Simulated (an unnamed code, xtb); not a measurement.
## Two isomers of C5H5NO3

We compare I, `C[C@@H]1OC(=O)O[C@@H]1C#N`, a singlet, with II, `COC(=O)c1cocn1`, a singlet. Both are isolated molecules in the gas phase, relaxed with B3LYP-D3(BJ)/def2-SVP; the shapes shown needn't be the lowest conformers.

I (Å):

```yaml
atoms:
  - { symbol: C, position_ang: [-0.2750, 0.9945, -0.4330] }
  - { symbol: C, position_ang: [0.2684, -0.1466, 0.4057] }
  - { symbol: C, position_ang: [2.1104, 0.4274, 1.6517] }
  - { symbol: C, position_ang: [1.5446, -0.8436, -0.1534] }
  - { symbol: C, position_ang: [1.7132, -0.7437, -1.6041] }
  - { symbol: N, position_ang: [1.8210, -0.6787, -2.7543] }
  - { symbol: O, position_ang: [0.7592, 0.3404, 1.6594] }
  - { symbol: O, position_ang: [2.7783, 0.9362, 2.4877] }
  - { symbol: O, position_ang: [2.6011, -0.1782, 0.5277] }
  - { symbol: H, position_ang: [-1.0584, 1.5203, 0.1305] }
  - { symbol: H, position_ang: [0.5205, 1.7123, -0.6840] }
  - { symbol: H, position_ang: [-0.7067, 0.6141, -1.3702] }
  - { symbol: H, position_ang: [-0.5127, -0.8893, 0.6200] }
  - { symbol: H, position_ang: [1.5585, -1.9124, 0.1233] }
```

II (Å):

```xyz
14

C     3.5175    0.5110   -0.3260
C     1.1994    0.2256   -0.1562
C     0.1060   -0.6645    0.2895
C    -1.2299   -0.3904    0.1750
C    -0.9477   -2.3134    1.1018
N     0.2581   -1.9074    0.8888
O     2.4101   -0.2919    0.0777
O     1.0063    1.3024   -0.6746
O    -1.9092   -1.4408    0.6926
H     3.4867    0.7026   -1.4093
H     4.4175   -0.0575   -0.0634
H     3.5088    1.4795    0.1967
H    -1.7974    0.4454   -0.2217
H    -1.2888   -3.2420    1.5558
```

Quicker runs give these differences E(II) − E(I): GFN2-xTB −7.0 kcal/mol; HF/STO-3G +23.7 kcal/mol (at GFN2-xTB geometries); r2SCAN-D4/def2-SVP −3.3 kcal/mol (at GFN2-xTB geometries).

Task: Estimate which is lower in electronic energy at CCSD(T)/def2-SVP + ΔMP2/def2-TZVPP, and by roughly how much.

Result: The CCSD(T)/def2-SVP + ΔMP2/def2-TZVPP calculation puts structure I lower, by 5.9 kcal/mol.

Level by level:

```json
{"level": "GFN2-xTB", "geometry": "GFN2-xTB", "E(II) − E(I) (kcal/mol)": "−7.0", "departure from the last row (kcal/mol)": "−12.9", "job, with rough time for the two": "optimisation"}
{"level": "HF/STO-3G", "geometry": "GFN2-xTB", "E(II) − E(I) (kcal/mol)": "+23.7", "departure from the last row (kcal/mol)": "+17.8", "job, with rough time for the two": "single point, 0.48 s"}
{"level": "r2SCAN-D4/def2-SVP", "geometry": "GFN2-xTB", "E(II) − E(I) (kcal/mol)": "−3.3", "departure from the last row (kcal/mol)": "−9.2", "job, with rough time for the two": "single point, 4.2 s"}
{"level": "B3LYP-D3(BJ)/def2-SVP", "geometry": "B3LYP-D3(BJ)/def2-SVP", "E(II) − E(I) (kcal/mol)": "−0.6", "departure from the last row (kcal/mol)": "−6.5", "job, with rough time for the two": "optimisation, 63 s"}
{"level": "HF/def2-SVP", "geometry": "B3LYP-D3(BJ)/def2-SVP", "E(II) − E(I) (kcal/mol)": "+7.6", "departure from the last row (kcal/mol)": "+1.6", "job, with rough time for the two": "part of the CCSD(T) run"}
{"level": "MP2/def2-SVP", "geometry": "B3LYP-D3(BJ)/def2-SVP", "E(II) − E(I) (kcal/mol)": "+5.3", "departure from the last row (kcal/mol)": "−0.6", "job, with rough time for the two": "part of the CCSD(T) run"}
{"level": "CCSD(T)/def2-SVP", "geometry": "B3LYP-D3(BJ)/def2-SVP", "E(II) − E(I) (kcal/mol)": "+5.4", "departure from the last row (kcal/mol)": "−0.6", "job, with rough time for the two": "single point"}
{"level": "CCSD(T)/def2-SVP + ΔMP2/def2-TZVPP", "geometry": "B3LYP-D3(BJ)/def2-SVP", "E(II) − E(I) (kcal/mol)": "+5.9", "departure from the last row (kcal/mol)": "", "job, with rough time for the two": "single point, 2 min"}
```

As drawn, II has 1 C∷C, 2 C∷O, 2 C∷N in place of 2 C–C, 2 C–O, 1 C≡N (∷ is an aromatic bond). Structure I has a 5-membered ring, II a 5-membered ring (with an aromatic ring).

GFN2-xTB, r2SCAN-D4/def2-SVP, B3LYP-D3(BJ)/def2-SVP put the two in the other order. The largest departure from CCSD(T)/def2-SVP + ΔMP2/def2-TZVPP is that of HF/STO-3G, 17.8 kcal/mol. The last row adds to CCSD(T) the change of the MP2 difference between the two basis sets, here +0.6 kcal/mol.

With thermal terms from frequencies at re-optimised GFN2-xTB minima (ideal gas, soft modes damped towards free rotors, one conformer each, 298.15 K, 1 atm): on the last row, ΔE + ΔZPE = +5.7, ΔH = +5.8, ΔG = +5.2 kcal/mol.

The correlated steps freeze 9 core orbitals. Mirror images aren't counted in ΔG. Run with the unnamed code, xtb 6.7.1; the last row on 4 threads of Arm Neoverse V1 on a shared host.
